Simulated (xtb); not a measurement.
Cl$_{4}$Fe, triplet, at a GFN2-xTB geometry of the parent state (such geometries of metal compounds can be far from the true shape) (a state made from the parent by changing its charge; the spin is typed, not shown lowest); GFN0-xTB (xtb).

The xtb input:
```
$ xtb mol.xyz --gfn 0 --chrg 0 --uhf 2 --json

# file mol.xyz
5

Fe    -0.00000000    -0.00000000    -0.00000000
Cl     1.71855113    -0.56358205    -1.20848796
Cl     0.65566275     0.46239914     2.02182572
Cl    -0.95592471     1.74942799    -0.87016982
Cl    -1.41828916    -1.64824508     0.05683206
```

What the program printed (banner, timings and long lists left out):

```
   ID    Z sym.   atoms
    1   26 Fe     1
    2   17 Cl     2-5

           -------------------------------------------------
          |                Calculation Setup                |
           -------------------------------------------------

           -------------------------------------------------
          |                 G F N 0 - x T B                 |
           -------------------------------------------------

          ...................................................
          :                      SETUP                      :
          :.................................................:
          :  # basis functions                  50          :
          :  # atomic orbitals                  45          :
          :  # shells                           15          :
          :  # electrons                        36          :
          :  electronic temp.          300.0000000     K    :
          :  accuracy                    1.0000000          :
          :  -> integral cutoff          0.2500000E+02      :
          :  -> integral neglect         0.1000000E-07      :
          ...................................................

         :::::::::::::::::::::::::::::::::::::::::::::::::::::
         ::                     SUMMARY                     ::
         :::::::::::::::::::::::::::::::::::::::::::::::::::::
         :: total energy             -20.452247555363 Eh    ::
         :: gradient norm              0.007659405511 Eh/a0 ::
         :: HOMO-LUMO gap              0.000000002331 eV    ::
         ::.................................................::
         :: H0 energy                -20.287946900893 Eh    ::
         :: repulsion energy           0.006553403659 Eh    ::
         :: electrostat energy        -0.168640134130 Eh    ::
         :: -> Gsolv                   0.000000000000 Eh    ::
         ::    -> Gsasa                0.000000000000 Eh    ::
         ::    -> Gshift               0.000000000000 Eh    ::
         :: dispersion energy         -0.002213923998 Eh    ::
         :: short-range corr.          0.000000000000 Eh    ::
         :: add. restraining           0.000000000000 Eh    ::
         :: total charge              -0.000000000000 e     ::
         :::::::::::::::::::::::::::::::::::::::::::::::::::::

           -------------------------------------------------
          |                Property Printout                |
[...]
        24                         -0.0676039              -1.8396
        25                         -0.0668069              -1.8179
        26                         -0.0645096              -1.7554
        27                         -0.0645096              -1.7554
        28                         -0.0645096              -1.7554
        29                         -0.0641027              -1.7443
        30                         -0.0641027              -1.7443
       ...                                ...                  ...
        45                          0.8329860              22.6667
      -------------------------------------------------------------
                  HL-Gap            0.0000000 Eh            0.0000 eV
             Fermi-level            0.0000000 Eh            0.0000 eV

     #   Z          covCN         q      C6AA      α(0)
     1  26 Fe       3.132     0.882   167.460    26.551
     2  17 Cl       0.783    -0.221   103.970    15.586
     3  17 Cl       0.783    -0.221   103.970    15.586
     4  17 Cl       0.783    -0.221   103.970    15.586
     5  17 Cl       0.783    -0.221   103.970    15.586

 Mol. C6AA /au·bohr⁶  :       2853.320255
 Mol. C8AA /au·bohr⁸  :     148944.566111
 Mol. α(0) /au        :         88.893619

Wiberg/Mayer (AO) data.
largest (>0.10) Wiberg bond orders for each atom

 ---------------------------------------------------------------------------
     #   Z sym  total        # sym  WBO       # sym  WBO       # sym  WBO
 ---------------------------------------------------------------------------
     1  26 Fe   2.838 --     3 Cl   0.709     4 Cl   0.709     2 Cl   0.709
                             5 Cl   0.709
     2  17 Cl   0.787 --     1 Fe   0.709
     3  17 Cl   0.787 --     1 Fe   0.709
     4  17 Cl   0.787 --     1 Fe   0.709
     5  17 Cl   0.787 --     1 Fe   0.709
 ---------------------------------------------------------------------------

Topologies differ in total number of bonds
Writing topology from bond orders to xtbtopo.mol

 dipole moment from electron density (au)
     X       Y       Z
  -0.0000   0.0000   0.0000  total (Debye):    0.000

           -------------------------------------------------
          | TOTAL ENERGY              -20.452247555363 Eh   |
          | GRADIENT NORM               0.007659405511 Eh/α |
          | HOMO-LUMO GAP               0.000000002331 eV   |
           -------------------------------------------------

normal termination of xtb
```
